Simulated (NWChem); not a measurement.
System: AlH₂OCl₃; SMILES of its parts O.[Cl][Al]([Cl])[Cl]

```xyz
7

Al    -0.0819    -0.1272    -0.0218
Cl    -1.2780    -1.7198     0.6738
Cl     2.0393    -0.3671     0.0524
Cl    -0.8361     1.8586     0.2023
O     -0.1945    -0.1394    -2.0010
H     -0.5171     0.7518    -2.2630
H      0.7300    -0.2122    -2.3280
```
Atoms are numbered in this order, from 1.

Results from NWChem. Pople sets run with spherical d functions. The geometry was optimised at PBE-D3(BJ)/def2-SVP. Static field.

Q: Estimate the computed values for PBE/6-31+G*. Quantities: isotropic polarisability (bohr³); anisotropy (bohr³).

A: 
- isotropic polarisability (bohr³) = 64.6
- anisotropy (bohr³) = 15.9
